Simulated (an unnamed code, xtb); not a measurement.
One start relaxed at several levels (xtb for GFN2-xTB, else the unnamed code in def2-TZVP; correlated levels with the program's default frozen cores; the unnamed code runs restricted): [CH2(OH)]+, start shape: pyramidal, angles summing to 284°.

```xyz
5

C     -0.0994     0.5542     0.5332
H     -0.3305     0.8609    -0.5063
H     -1.0289    -0.0360     0.6588
O      0.7183    -0.6012     0.1340
H      0.7403    -0.7780    -0.8195
```
Charge +1, spin multiplicity 1.

Bonds are judged by distance (1.2 times the sum of covalent radii, 1.32 for bridging hydrogen, 1.5 where pieces are held stiffly; atoms across a flat four-ring of two O, N, S or halogen bridges, and doubly bridged s-block atoms, are not joined).

| level | first stationary point | lowering from it (kcal/mol) | final structure | point group | C–O bonds (Å) | C–H bonds (Å) | O–H bonds (Å) | lowest mode (cm⁻¹) | rough cost (core-s, shared machine) |
|---|---|---|---|---|---|---|---|---|---|
| GFN2-xTB | minimum | 0.0 | same bonds, trigonal planar | Cs | 1.222 | 1.098 to 1.100 | 0.993 | 1011 | - |
| HF | minimum | 0.0 | same bonds, trigonal planar | Cs | 1.226 | 1.079 to 1.081 | 0.960 | 1047 | 8 |
| CAM-B3LYP | minimum | 0.0 | same bonds, trigonal planar | Cs | 1.239 | 1.090 to 1.092 | 0.983 | 1025 | 20 |
| MP2 | minimum | 0.0 | same bonds, trigonal planar | Cs | 1.247 | 1.087 to 1.089 | 0.986 | 1048 | 20 |
| CCSD(T) | minimum | 0.0 | same bonds, trigonal planar | Cs | ? | 1.090 to 1.092 | ? | ? | 200 |

Question: Estimate the withheld CCSD(T) entries.

Answer: 
- CCSD(T), C–O bonds (Å): 1.251
- CCSD(T), O–H bonds (Å): 0.985
- CCSD(T), lowest mode (cm⁻¹): 1032
